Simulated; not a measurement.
Species: Nd+. Configuration: [Xe] 4f4 6s1. All-electron calculation, Dirac Kohn-Sham, Wu-Cohen GGA, spin-unpolarised, spherical densities, point nucleus; open shells fill j = l - 1/2 first. Program: a radial shooting solver on a logarithmic mesh with Libxc functionals.

Unscreened Slater integrals over Kohn-Sham orbitals (eV). Large and small components are both included. Empty in this configuration: 5d3/2.

| integral | value |
|---|---|
| F0(4f5/2,4f5/2) | 23.601 |
| F2(4f5/2,4f5/2) | 10.690 |
| F4(4f5/2,4f5/2) | 6.6098 |
| F0(4f5/2,6s1/2) | 7.8852 |
| G3(4f5/2,6s1/2) | 0.39178 |
| F0(4f5/2,5p3/2) | 16.286 |
| F2(4f5/2,5p3/2) | 5.9804 |
| G2(4f5/2,5p3/2) | 3.5963 |
| G4(4f5/2,5p3/2) | 2.6692 |
| F0(4f5/2,5p1/2) | 16.961 |
| G2(4f5/2,5p1/2) | 4.0075 |
| F0(4f5/2,5d3/2) | 11.248 |
| F2(4f5/2,5d3/2) | 2.9764 |
| G1(4f5/2,5d3/2) | 1.8841 |
| G3(4f5/2,5d3/2) | 1.3496 |
| F0(6s1/2,6s1/2) | 6.1160 |
| F0(6s1/2,5p3/2) | 7.5636 |
| G1(6s1/2,5p3/2) | 0.63692 |
| F0(6s1/2,5p1/2) | 7.6089 |
| G1(6s1/2,5p1/2) | 0.54537 |
| F0(6s1/2,5d3/2) | 6.9330 |
| G2(6s1/2,5d3/2) | 2.2499 |
| F0(5p3/2,5p3/2) | 13.978 |
| F2(5p3/2,5p3/2) | 7.5121 |
| F0(5p3/2,5p1/2) | 14.338 |
| G2(5p3/2,5p1/2) | 7.6472 |
| F0(5p3/2,5d3/2) | 10.488 |
| F2(5p3/2,5d3/2) | 4.8064 |
| G1(5p3/2,5d3/2) | 5.5134 |
| G3(5p3/2,5d3/2) | 3.3677 |
| F0(5p1/2,5p1/2) | 14.736 |
| F0(5p1/2,5d3/2) | 10.623 |
| G1(5p1/2,5d3/2) | 5.1586 |
| F0(5d3/2,5d3/2) | 8.7609 |
| F2(5d3/2,5d3/2) | 4.4266 |

Cost: the run behind this took 0.19 s on one thread (processor not recorded).
